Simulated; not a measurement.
All-electron atom: Pr II in [Xe] 4f3 6s1. All-electron calculation, Dirac Kohn-Sham, LDA (Slater exchange, Perdew-Wang correlation), spin-unpolarised, spherical densities, finite nucleus; open shells fill j = l - 1/2 first; Fermi nuclear charge, rms radius 4.8919 fm. Program: a radial shooting solver on a logarithmic mesh with Libxc functionals.

Unscreened Slater integrals over Kohn-Sham orbitals (eV). Large and small components are both included. Empty in this configuration: 5d3/2.

integral,value
"F0(4f5/2,4f5/2)",22.335
"F2(4f5/2,4f5/2)",10.054
"F4(4f5/2,4f5/2)",6.2057
"F0(4f5/2,6s1/2)",7.8001
"G3(4f5/2,6s1/2)",0.42387
"F0(4f5/2,5p3/2)",15.802
"F2(4f5/2,5p3/2)",5.9035
"G2(4f5/2,5p3/2)",3.6370
"G4(4f5/2,5p3/2)",2.6858
"F0(4f5/2,5p1/2)",16.431
"G2(4f5/2,5p1/2)",4.0259
"F0(4f5/2,5d3/2)",10.971
"F2(4f5/2,5d3/2)",2.9875
"G1(4f5/2,5d3/2)",1.9666
"G3(4f5/2,5d3/2)",1.3936
"F0(6s1/2,6s1/2)",6.0753
"F0(6s1/2,5p3/2)",7.4935
"G1(6s1/2,5p3/2)",0.64702
"F0(6s1/2,5p1/2)",7.5386
"G1(6s1/2,5p1/2)",0.55619
"F0(6s1/2,5d3/2)",6.8655
"G2(6s1/2,5d3/2)",2.2518
"F0(5p3/2,5p3/2)",13.671
"F2(5p3/2,5p3/2)",7.3354
"F0(5p3/2,5p1/2)",14.015
"G2(5p3/2,5p1/2)",7.4664
"F0(5p3/2,5d3/2)",10.277
"F2(5p3/2,5d3/2)",4.7073
"G1(5p3/2,5d3/2)",5.3896
"G3(5p3/2,5d3/2)",3.2918
"F0(5p1/2,5p1/2)",14.395
"F0(5p1/2,5d3/2)",10.406
"G1(5p1/2,5d3/2)",5.0461
"F0(5d3/2,5d3/2)",8.6033
"F2(5d3/2,5d3/2)",4.3626

Run time: the run behind this took 0.19 s of wall time on one thread (processor not recorded).
